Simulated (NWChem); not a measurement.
```json
[
 {"": "A", "SMILES": "COB(S)Cl", "formula": "CH4BClOS", "geometry optimised at": "B3LYP/6-31G* (spherical d)"},
 {"": "B", "SMILES": "[SiH3][CdH]", "formula": "CdSiH4", "geometry optimised at": "PBE0/def2-SVP"},
 {"": "C", "SMILES": "COBI", "formula": "CH4BIO", "geometry optimised at": "PBE0/def2-SVP"},
 {"": "D", "SMILES": "[NH2][Zn][OH]", "formula": "ZnNH3O", "geometry optimised at": "PBE0/def2-SVP"}
]
```

**Question.** Rank by dipole moment, lowest first, as NWChem gives it at TPSSh/def2-SVP; def2 core potentials past Kr. Flexible species stand in one conformer each, which need not be the lowest.

**Answer.** B (0.31 D), A (1.85 D), D (2.64 D), C (3.14 D)
